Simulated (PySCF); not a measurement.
Cartesian coordinates in Å; atom numbers follow the order of the lines, from 1:
```xyz
21

Zr   -0.060    0.003    0.000
O    -1.192   -1.256    0.917
C    -2.043   -2.068    1.641
O    -0.960    0.660   -1.569
C    -1.662    1.161   -2.648
O     0.371    1.468    1.173
C     0.636    2.556    1.981
O     1.605   -0.891   -0.541
Si    3.020   -1.632   -0.952
H    -3.002   -2.213    1.113
H    -2.267   -1.633    2.632
H    -1.596   -3.065    1.806
H    -2.689    0.754   -2.681
H    -1.738    2.262   -2.599
H    -1.167    0.900   -3.600
H    -0.123    2.660    2.777
H     0.642    3.496    1.399
H     1.622    2.458    2.469
H     3.841   -1.910    0.268
H     2.753   -2.930   -1.645
H     3.821   -0.763   -1.870
```

One computed conformer, rapidly exchanging positions averaged, isolated molecule, scalar relativity only through the core potential. σ from GIAO-PBE0/pcSseg-1 (def2-TZVP on Zr); coordinates at the PBE0-D3(BJ)/def2-SVP level; PySCF.

Referencing at the same level of theory: $^{13}$C (184.41 ppm), $^{1}$H (31.27 ppm), $^{29}$Si (351.99 ppm) vs TMS; $^{17}$O (334.56 ppm) against H2O.

| atoms | nucleus | count | δ (ppm) |
| --- | --- | --- | --- |
| H10/H11/H12/H13/H14/H15/H16/H17/H18 | $^{1}$H | 9 | 3.98 |
| C3/C5/C7 | $^{13}$C | 3 | ? |
| O8 | $^{17}$O | 1 | 182.1 |
| Si9 | $^{29}$Si | 1 | -41.7 |
| H19/H20/H21 | $^{1}$H | 3 | ? |
| O2/O4/O6 | $^{17}$O | 3 | 177.7 |

**Question.** Complete the table.

**Answer.** 
- C3/C5/C7: 61.4 ppm, carbon bonded to O, 3 H
- H19/H20/H21: 4.92 ppm, hydrogen on a silicon bonded to O

Zr is described by an effective core potential, so it has no shielding of its own here; spin–orbit effects on the atoms bonded to it, which can be large, are absent, and the values of these neighbours are rough. Shifts are as computed, not scaled to solution data. Of 1211 compounds with measured shifts, 218 miss one by over three times the rms of a fit or turn the order of signals round; such compounds aren't used in these exercises. Experimental scales use liquid or dissolved standards, which lie at an offset from isolated H2O (liquid H2O: subtract about 36 ppm).

Cost: the PBE0/pcSseg-1 Zr:def2-TZVP NMR shielding run behind this (21 atoms in its input) took 1.8 min of wall time on one thread of Arm Neoverse V1, with a peak memory of 1.3 GiB. The host was shared with other jobs, which can slow a run.
